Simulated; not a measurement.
Lv I, configuration [Rn] 5f14 6d10 7s1 7p5 (a chosen configuration; the ground configuration is not known).

Calculated with a radial shooting solver on a logarithmic mesh with Libxc functionals: Dirac Kohn-Sham, PBE, spin-unpolarised, spherical densities, point nucleus; open shells fill j = l - 1/2 first.

Energy parts (hartree):
| part | energy |
|---|---|
| total | -52514.9584 |
| kinetic | 81600.0421 |
| electron-nucleus | -151713.1165 |
| Hartree | 18360.7495 |
| exchange-correlation | -762.6335 |

Orbitals (lengths in bohr, moments of r in powers of bohr; <r^-3> diverges for s and p1/2):
| orbital | occ. | eigenvalue (hartree) | <r> | <r^-3> | <r^4> |
|---|---|---|---|---|---|
| 1s1/2 | 2 | -7849.135 | 0.009004 | - | 4.739e-08 |
| 2s1/2 | 2 | -1625.932 | 0.03703 | - | 5.529e-06 |
| 2p1/2 | 2 | -1574.320 | 0.02852 | - | 2.864e-06 |
| 2p3/2 | 4 | -1080.021 | 0.04282 | 85050 | 9.991e-06 |
| 3s1/2 | 2 | -439.0879 | 0.09917 | - | 0.0002034 |
| 3p1/2 | 2 | -416.7895 | 0.09170 | - | 0.0001647 |
| 3p3/2 | 4 | -296.3217 | 0.1172 | 23540 | 0.0004042 |
| 3d3/2 | 4 | -266.5879 | 0.09967 | 4275 | 0.0002410 |
| 3d5/2 | 6 | -247.2619 | 0.1064 | 2749 | 0.0002991 |
| 4s1/2 | 2 | -127.9663 | 0.2132 | - | 0.003822 |
| 4p1/2 | 2 | -117.5289 | 0.2092 | - | 0.003695 |
| 4p3/2 | 4 | -82.78338 | 0.2553 | 7022 | 0.007937 |
| 4d3/2 | 4 | -68.19792 | 0.2463 | 1256 | 0.007411 |
| 4d5/2 | 6 | -62.89450 | 0.2580 | 776.3 | 0.008823 |
| 4f5/2 | 6 | -43.81009 | 0.2369 | 213.6 | 0.007007 |
| 4f7/2 | 8 | -42.23159 | 0.2424 | 191.9 | 0.007595 |
| 5s1/2 | 2 | -34.68424 | 0.4197 | - | 0.05399 |
| 5p1/2 | 2 | -30.05878 | 0.4264 | - | 0.05887 |
| 5p3/2 | 4 | -19.85215 | 0.5148 | 2058 | 0.1240 |
| 5d3/2 | 4 | -13.60194 | 0.5399 | 337.0 | 0.1583 |
| 5d5/2 | 6 | -12.21545 | 0.5648 | 203.8 | 0.1894 |
| 6s1/2 | 2 | -7.09789 | 0.8385 | - | 0.8495 |
| 6p1/2 | 2 | -5.37370 | 0.8888 | - | 1.099 |
| 5f5/2 | 6 | -4.75459 | 0.6350 | 43.70 | 0.3496 |
| 5f7/2 | 8 | -4.44180 | 0.6498 | 38.63 | 0.3842 |
| 6p3/2 | 4 | -3.04058 | 1.108 | 442.2 | 2.684 |
| 6d3/2 | 4 | -1.11286 | 1.356 | 51.87 | 6.834 |
| 6d5/2 | 6 | -0.90677 | 1.448 | 29.61 | 9.052 |
| 7s1/2 | 1 | -0.82443 | 1.938 | - | 26.17 |
| 7p1/2 | 2 | -0.41446 | 2.304 | - | 57.43 |
| 7p3/2 | 3 | -0.16315 | 3.274 | 38.56 | 256.2 |

The highest occupied level is 7p3/2 at -4.440 eV. Summed over all electrons, <r^2> = 99.35 bohr^2, which gives a Langevin (diamagnetic) susceptibility term of -78.7 x 10^-6 cm^3/mol.

Run time: the run behind this needed 0.32 s of wall time on one thread (processor not recorded).
